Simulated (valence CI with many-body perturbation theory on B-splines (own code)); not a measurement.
# Ac IX: electric-dipole lines

Calculated by valence CI with perturbative core correlation (CI+MBPT): three valence electrons over a frozen Dirac-Fock core [Xe] 4f14 5d10, radial functions for each j: 7 s, 7 p, 7 d, 7 f, 4 g, 2 h, with the one-electron correlation potential Σ1, the two-electron term Σ2, the three-electron term Σ3, Breit, model QED; selected CI, second order for the rest, scaled by the run's own slope (own B-spline code, finite nucleus).

No measured levels were compared; by estimate levels hold to about 250 cm⁻¹ or 0.2 % of their energy and the worst to 1 %, as in measured heavy ions of charge 2 to 7; those with d or f electrons hold less well. The list stops below the first excitations out of the core.

Lines 201 to 238 of 238 in falling wavelength, among levels below 428590 cm⁻¹, chosen from the strongest by gf and those to the six lowest levels. Wavelengths and rates use the calculated energies, so an error of 600 cm⁻¹ moves a line at 43.61 nm by 0.26 % and its rate by three times that or more. Electric multipoles are in the length gauge, E1 and E2 with the static RPA response of the core. Weak lines are less certain than strong ones. Lines between different terms over intervals too small for the method are left out, as are lines whose strength nearly cancels. Where a level lies close to another of its J and parity, the split of strength between their lines is uncertain. The highest levels of a list are the least certain.

Levels are named by their leading jj configuration (3d3/2^4 stands for four electrons in 3d with j = 3/2), which in mixed levels can hold well under half, so a name can repeat and another be missing. Letters in brackets count levels of one name in rising energy.

```csv
λ vac (nm),Upper,Lower,A (s⁻¹),S (a.u.) with core polarisation,S without
43.61,(6s 6p1/2 6d3/2) J=3/2 [b],(6s 6p1/2 6p3/2) J=3/2 [a],4.89e+08,8.00e-02,1.40e-01
43.36,(5f7/2 6s 6p3/2) J=7/2 [b],(5f5/2 6s^2) J=5/2,2.34e+09,7.53e-01,1.09e+00
43.24,(6s 6p1/2 6d3/2) J=1/2,(6s 6p1/2 6p3/2) J=3/2 [a],9.71e+08,7.75e-02,9.81e-02
43.20,(6p1/2^2 6p3/2) J=3/2,(6s 6p1/2^2) J=1/2,5.49e+09,8.75e-01,1.28e+00
43.19,(6s 6p1/2 6d5/2) J=3/2,(6s 6p1/2 6p3/2) J=3/2 [a],1.14e+10,1.81e+00,2.52e+00
42.98,(5f5/2 6s 6p1/2) J=5/2,(6s^2 6p3/2) J=3/2,1.43e+09,3.36e-01,4.50e-01
42.86,(6s 6p1/2 6p3/2) J=1/2,(6s^2 6p1/2) J=1/2,2.35e+10,1.82e+00,2.65e+00
42.51,(5f7/2 6s 6p3/2) J=5/2 [b],(5f7/2 6s^2) J=7/2,2.24e+10,5.09e+00,7.18e+00
42.47,(5f5/2 6s 6p3/2) J=3/2 [b],(5f5/2 6s^2) J=5/2,2.17e+10,3.28e+00,4.66e+00
42.40,(6s 6p3/2^2) J=1/2,(6s^2 6p3/2) J=3/2,1.30e+10,9.81e-01,1.48e+00
42.31,(6s 6p3/2^2) J=3/2,(6s^2 6p3/2) J=3/2,2.81e+10,4.20e+00,6.07e+00
41.72,(5f7/2 6s 6p3/2) J=5/2 [b],(5f5/2 6s^2) J=5/2,6.99e+08,1.50e-01,2.12e-01
40.34,(5f7/2 6s 6p1/2) J=5/2 [a],(6s^2 6p3/2) J=3/2,2.89e+09,5.61e-01,7.49e-01
40.06,(5f5/2 6s 6p1/2) J=3/2,(6s^2 6p3/2) J=3/2,6.12e+09,7.77e-01,1.10e+00
38.67,(5f7/2 6s 6p1/2) J=5/2 [b],(6s^2 6p3/2) J=3/2,8.31e+08,1.42e-01,1.94e-01
37.70,(6s 6p1/2 6d3/2) J=3/2 [a],(6s 6p1/2^2) J=1/2,2.41e+09,2.55e-01,3.49e-01
35.57,(6s^2 7p1/2) J=1/2,(6s 6p1/2^2) J=1/2,5.62e+09,2.50e-01,3.32e-01
35.24,(6s^2 6d3/2) J=3/2,(6s^2 6p1/2) J=1/2,3.75e+10,3.24e+00,4.37e+00
34.93,(6s 6p1/2 6d3/2) J=3/2 [b],(6s 6p1/2^2) J=1/2,3.20e+10,2.69e+00,3.66e+00
34.90,(6s^2 7s) J=1/2,(6s^2 6p3/2) J=3/2,3.33e+10,1.40e+00,1.44e+00
34.70,(6s 6p1/2 6d3/2) J=1/2,(6s 6p1/2^2) J=1/2,3.92e+10,1.62e+00,2.16e+00
34.66,(6s 6p1/2 6d5/2) J=3/2,(6s 6p1/2^2) J=1/2,5.90e+09,4.85e-01,6.21e-01
32.21,(5f5/2 6s 6p3/2) J=5/2 [a],(6s^2 6p3/2) J=3/2,8.98e+07,8.89e-03,1.18e-02
32.11,(6s 6p3/2^2) J=1/2,(6s^2 6p1/2) J=1/2,6.86e+08,2.24e-02,2.73e-02
32.06,(6s 6p3/2^2) J=3/2,(6s^2 6p1/2) J=1/2,4.03e+06,2.62e-04,9.79e-04
31.86,(5f5/2 6s 6p3/2) J=3/2 [a],(6s^2 6p3/2) J=3/2,2.27e+07,1.45e-03,1.95e-03
31.65,(5f5/2 6s 6p3/2) J=1/2,(6s^2 6p3/2) J=3/2,3.25e+05,1.02e-05,1.31e-05
31.15,(5f7/2 6s 6p3/2) J=5/2 [a],(6s^2 6p3/2) J=3/2,1.31e+08,1.17e-02,1.57e-02
30.74,(5f5/2 6s 6p1/2) J=3/2,(6s^2 6p1/2) J=1/2,2.86e+09,1.64e-01,2.16e-01
29.91,(5f7/2 6s 6p3/2) J=3/2,(6s^2 6p3/2) J=3/2,5.17e+08,2.73e-02,3.64e-02
29.59,(5f5/2 6s 6p3/2) J=5/2 [b],(6s^2 6p3/2) J=3/2,1.92e+08,1.47e-02,1.96e-02
28.86,(5f5/2 6s 6p3/2) J=3/2 [b],(6s^2 6p3/2) J=3/2,4.99e+07,2.37e-03,2.96e-03
28.52,(5f7/2 6s 6p3/2) J=5/2 [b],(6s^2 6p3/2) J=3/2,9.87e+08,6.78e-02,8.66e-02
27.62,(6s^2 7s) J=1/2,(6s^2 6p1/2) J=1/2,1.31e+10,2.73e-01,2.44e-01
25.67,(5f5/2 6s 6p3/2) J=3/2 [a],(6s^2 6p1/2) J=1/2,7.52e+07,2.51e-03,3.23e-03
25.54,(5f5/2 6s 6p3/2) J=1/2,(6s^2 6p1/2) J=1/2,7.64e+05,1.26e-05,1.60e-05
24.39,(5f7/2 6s 6p3/2) J=3/2,(6s^2 6p1/2) J=1/2,1.23e+09,3.51e-02,4.47e-02
23.69,(5f5/2 6s 6p3/2) J=3/2 [b],(6s^2 6p1/2) J=1/2,2.69e+08,7.07e-03,8.88e-03
```

Time and hardware: the calculation behind this took 91 s (wall time) on one thread of Intel Xeon at 2.3 GHz. The host was shared with other jobs.
